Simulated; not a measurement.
Species: CH$_{4}$BO$_{2}$, net charge 0, doublet state. It need not be the lowest isomer of its formula. 
Geometry from a B3LYP-D3(BJ)/def2-TZVP optimisation:
```xyz
8

B      0.8492     0.4110     0.2236
O      1.1812     0.2729    -1.0605
O     -0.3079     0.0478     0.8223
C     -1.3501    -0.5644     0.0532
H      1.7352     0.9283     0.8630
H     -1.0044    -1.5003    -0.3893
H     -2.1738    -0.7675     0.7337
H     -1.6893     0.1052    -0.7391
```
Charge 0, spin multiplicity 2.

Atomisation energy built up term by term with the program (kcal/mol; UHF references for open shells; valence terms freeze the core; atomic spin-orbit terms are left out). CBS(X,Y): correlation extrapolated as X^-3; Hartree-Fock from the larger set (for Q and 5 zeta extrapolated as (X+1)exp(-9√X)).

```tsv
term	basis	kcal/mol
Hartree-Fock	CBS(cc-pVQZ,cc-pV5Z)	555.21
CCSD correlation	CBS(cc-pVQZ,cc-pV5Z)	177.35
(T)	CBS(cc-pVQZ,cc-pV5Z)	12.00
core correlation	cc-pwCVTZ	3.05
scalar relativity (X2C)	cc-pVTZ-DK against cc-pVTZ	-0.68
sum: De		746.9
```

(T) makes 1.6 % of the CCSD(T) atomisation energy; under 5 % is typical of single-reference molecules.
